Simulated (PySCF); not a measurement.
Members of one family of related compounds. Computed with PySCF 2.14.0, density-fitted response routines, TDDFT CAM-B3LYP/def2-SVPD, vertical, gas phase, core orbitals frozen in the response. Geometries: GFN2-xTB; one conformer of each isolated species. Triplets are in the Tamm–Dancoff approximation.

Question: Rank by computed HOMO energy, lowest first.
A. `CSC=C1C=CC=C1`
B. `[H]/N=C/C=C1C=CC=C1`
C. `ClC(Cl)C=C1C=CC=C1`
D. `CCC=C1C=CC=C1`

Answer: C (-8.07 eV), B (-7.89 eV), D (-7.49 eV), A (-7.35 eV).

```
             SMILES  HOMO (eV)  LUMO (eV)  f (S1)  S1 (eV)  T1 (eV)  α (au)  S1 mainly
 ClC(Cl)C=C1C=CC=C1      -8.07      -1.45   0.007     3.37     2.25   115.5  H→L (99%)
[H]/N=C/C=C1C=CC=C1      -7.89      -1.58   0.005     3.15     2.15    98.5  H→L (99%)
      CCC=C1C=CC=C1      -7.49      -0.63   0.012     3.64     2.43    97.9  H→L (99%)
      CSC=C1C=CC=C1      -7.35      -0.80   0.011     3.44     2.34   113.7  H→L (62%)
```

H and L stand for HOMO and LUMO.

Time and hardware: 4 timed runs behind this (TDDFT CAM-B3LYP/def2-SVPD; inputs of 15 to 18 atoms) needed 52 s to 1.8 min of wall time each, on one thread of Arm Neoverse N1 or Arm Neoverse V1. The hosts were shared with other jobs.
